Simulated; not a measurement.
One change: `C=[C]([AlH2])[SiH2]O` becomes `C=[C]([AlH2])[GeH3]`.

PBE0-D4/def2-TZVP geometries, multiplicity 1. Each molecule was computed in one conformer, which needn't be the lowest.

Scalar relativity is left out up to krypton.

| property | `C=[C]([AlH2])[SiH2]O` |
| --- | --- |
| HOMO energy (PBE0/def2-TZVPP) / eV | -7.60 |
| HOMO–LUMO gap (B3LYP/def2-TZVPP) / eV | 5.48 |
| HOMO–LUMO gap (PBE0/def2-TZVPP) / eV | 5.86 |
| HOMO–LUMO gap (PBE/def2-TZVPP) / eV | 3.78 |
| size of the dipole moment (PBE/def2-TZVPP) / D | 0.92 |
| LUMO energy (B3LYP/def2-TZVPP) / eV | -1.93 |

Q: Give the same properties after the change, and the shifts. (Estimate.)

A: The calculation gave: 
| property | `C=[C]([AlH2])[GeH3]` | shift |
| --- | --- | --- |
| HOMO energy (PBE0/def2-TZVPP) / eV | -7.62 | -0.02 |
| HOMO–LUMO gap (B3LYP/def2-TZVPP) / eV | 5.44 | -0.04 |
| HOMO–LUMO gap (PBE0/def2-TZVPP) / eV | 5.83 | -0.03 |
| HOMO–LUMO gap (PBE/def2-TZVPP) / eV | 3.82 | 0.04 |
| size of the dipole moment (PBE/def2-TZVPP) / D | 0.79 | -0.13 |
| LUMO energy (B3LYP/def2-TZVPP) / eV | -2.00 | -0.07 |

Dipoles are sizes alone; their direction can turn.

B3LYP here is the variant with VWN-RPA as its local correlation; programs differ in this.

Positive LUMOs are unbound, so they and the gaps depend on the basis.

Wall times of runs on species here (11 to 12 atoms): PBE0-D4/def2-TZVPP single point (2 runs), 3.4 to 3.5 s each; PBE0-D4/def2-TZVP relaxation (2 runs), 32 s to 2.8 min each; PBE0-D4/def2-TZVP vibrational analysis, 2.9 min. They ran on 4 threads of Arm Neoverse V2 (where recorded). Some hosts were shared, so the times are rough. The program was a development build.
